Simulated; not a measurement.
Species: Pr IV. Configuration: [Xe] 4f1.75 6s0.25 (fractional occupations, a model configuration).

All-electron calculation, Dirac Kohn-Sham, BLYP, spin-unpolarised, spherical densities, finite nucleus; open shells fill j = l - 1/2 first; Fermi nuclear charge, rms radius 4.8919 fm. Program: a radial shooting solver on a logarithmic mesh with Libxc functionals.

Energy parts (eV):
| part | energy |
|---|---|
| total | -251472.56 |
| kinetic | 270480.34 |
| electron-nucleus | -611785.71 |
| Hartree | 95720.19 |
| exchange-correlation | -5887.37 |

Orbitals (lengths in bohr, moments of r in powers of bohr; <r^-3> diverges for s and p1/2):
| orbital | occ. | eigenvalue (eV) | <r^2> | <r> | <r^-3> |
|---|---|---|---|---|---|
| 1s1/2 | 2 | -41812.00 | 0.0007896 | 0.02409 | - |
| 2s1/2 | 2 | -6751.490 | 0.01247 | 0.1026 | - |
| 2p1/2 | 2 | -6383.285 | 0.009130 | 0.08604 | - |
| 2p3/2 | 4 | -5900.917 | 0.01039 | 0.09235 | 7511 |
| 3s1/2 | 2 | -1483.173 | 0.08470 | 0.2721 | - |
| 3p1/2 | 2 | -1326.477 | 0.07964 | 0.2618 | - |
| 3p3/2 | 4 | -1230.955 | 0.08709 | 0.2741 | 1529 |
| 3d3/2 | 4 | -957.2406 | 0.07097 | 0.2453 | 251.8 |
| 3d5/2 | 6 | -936.6574 | 0.07308 | 0.2491 | 228.2 |
| 4s1/2 | 2 | -321.0935 | 0.4353 | 0.6210 | - |
| 4p1/2 | 2 | -262.3611 | 0.4634 | 0.6382 | - |
| 4p3/2 | 4 | -241.6043 | 0.5040 | 0.6658 | 333.3 |
| 4d3/2 | 4 | -145.0099 | 0.5946 | 0.7161 | 45.86 |
| 4d5/2 | 6 | -141.3392 | 0.6107 | 0.7258 | 41.14 |
| 5s1/2 | 2 | -66.8893 | 2.388 | 1.460 | - |
| 5p1/2 | 2 | -50.3758 | 2.949 | 1.617 | - |
| 5p3/2 | 4 | -47.1592 | 3.222 | 1.691 | 51.42 |
| 4f5/2 | 1.75 | -32.0701 | 1.247 | 0.9889 | 5.157 |
| 4f7/2 | 0 | -31.6578 | 1.270 | 0.9976 | 5.018 |
| 5d3/2 | 0 | -24.9583 | 5.907 | 2.274 | 4.386 |
| 5d5/2 | 0 | -24.6118 | 6.060 | 2.304 | 3.925 |
| 6s1/2 | 0.25 | -21.8614 | 12.20 | 3.314 | - |
| 6p1/2 | 0 | -17.5767 | 15.78 | 3.766 | - |
| 6p3/2 | 0 | -16.9461 | 16.84 | 3.890 | 10.28 |

The highest occupied level is 6s1/2 at -21.861 eV. The configuration is held as typed, so some empty levels lie below it. Summed over all electrons, <r^2> = 40.14 bohr^2, which gives a Langevin (diamagnetic) susceptibility term of -31.8 x 10^-6 cm^3/mol. The electron density at the nucleus is 4.171e+05 e/bohr^3. The density falls to 0.001 e/bohr^3 at r = 3.65 bohr.

Cost: the run behind this took 0.21 s (wall time) on one thread (processor not recorded).
